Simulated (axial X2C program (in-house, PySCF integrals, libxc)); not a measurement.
# What spin–orbit coupling does to CoAt⁺

Calculated with an axial X2C code built on PySCF integrals. Spin-free means the one-electron spin-free X2C Hamiltonian; two-component (2c) means X2C with spin–orbit coupling and atomic mean-field two-electron Coulomb and Gaunt terms, so the difference of the two also holds small scalar two-electron terms. Basis: At dyall-cv3z [12s14p10d5f1g], Co dyall-cv3z [9s10p6d3f2g] (cores contracted in-house); Gaussian nuclei, density fitting, unrestricted open shells. Masses: At 209.987 u, Co 58.933 u.

Spin-free state: M_S = 3/2, Λ = 3 (beyond evenly filled blocks: σα, π+α, π+β, π-α, δ+α, δ+β, δ-α); fragments At + Co+.

```csv
level,Re (Å),ωe (cm⁻¹),De (eV),μ (D)
PBE0,2.456,258.8,2.353,7.07
r2SCAN,2.460,251.5,n/a,6.54
```

Dipoles are positive if Co is the positive end and refer to the centre of mass.

Two-component determinant lowest at the distance of the search:

Ω = 9/2 (⟨Sz⟩ = 1.52, ⟨Lz⟩ = 2.98 at PBE0); fragments At + Co+.

```csv
level,Re (Å),ωe (cm⁻¹),μ (D)
PBE0,2.499,230.3,5.96
r2SCAN,2.494,232.2,5.67
```

(1) From the two tables, how do the constants change at the PBE0 level (2c against spin-free)?

One determinant describes the state; a PBE0 search over occupations chose it and may have missed a lower one. De is counted from the lowest determinant-based energies of the atoms at the same level, without counterpoise correction. De is not given where an atomic determinant may have missed its ground term or J level, or where the truncated virtual space spoils (T). Density functionals use the spin component along the axis (collinear). The functionals have no current-density term, which raises determinants with orbital currents, atoms included. With several unpaired electrons one determinant need not be a pure state. At some level and bond length an empty orbital lies below a filled one. Under one Hamiltonian the search converged a single determinant, so lower ones may well exist.

## Answers

(1) At the PBE0 level Re increases by 0.043 Å and ωe falls by 28.5 cm⁻¹.

Cost: 4 timed runs behind this (inputs of 2 atoms) took 9.6 to 16 s of wall time each, on one thread of Arm Neoverse V1. The hosts were shared, so the times are rough.
